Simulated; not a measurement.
Reactions of FGeH6NSi2, SMILES `[F][Ge][N]([SiH3])[SiH3]`.

Calculated with an electronic-structure code (gas phase, PBE0-D4/def2-TZVP geometries, no zero-point term in ΔE). CCSD(T)/CBS is the MP2 limit (def2-TZVPP, def2-QZVPP) plus CCSD(T) − MP2 in def2-TZVPP, frozen cores. This one scheme is used for every species. Functionals use def2-TZVPP. For Ge outer-core shells are correlated without core-valence functions, which leaves a few kJ/mol of doubt a bond. Scalar relativity is left out up to krypton. Each species was taken in one conformer, which may not be the lowest.

| reaction | PBE0-D4 (kcal/mol) | CCSD(T)/CBS(def2) (kcal/mol) |
| --- | --- | --- |
| `[F][Ge][N]([SiH3])[SiH3]` + HCl → `[F][Ge][Cl]` + `[SiH3]N[SiH3]` | -10.7 | -8.1 |
| `[F][Ge][N]([SiH3])[SiH3]` + CH₃SH → `C[S][Ge][F]` + `[SiH3]N[SiH3]` | -5.1 | -2.3 |
| `[F][Ge][N]([SiH3])[SiH3]` + `CC(C)[SiH]` → `C[CH](C)[Ge][F]` + `[SiH]N([SiH3])[SiH3]` | -1.5 | -4.1 |
| `[F][Ge][N]([SiH3])[SiH3]` + `CBOC` → `C[O][Ge][F]` + `CBN([SiH3])[SiH3]` | 3.9 | 4.6 |
| `[F][Ge][N]([SiH3])[SiH3]` + NH₃ → `[NH2][Ge][F]` + `[SiH3]N[SiH3]` | 2.6 | 3.7 |

Largest T1 diagnostic: 0.015, for `C[O][Ge][F]`.

Wall times of runs on species here: PBE0-D4/def2-TZVP vibrational analysis (14 runs), 1.5 s to 3.9 min each. They ran on 2 to 8 threads of various AMD EPYC, Arm Neoverse and Intel Xeon processors (where recorded), plus one NVIDIA H100 GPU for 2 of the runs. Some shared hosts and GPUs; development build.
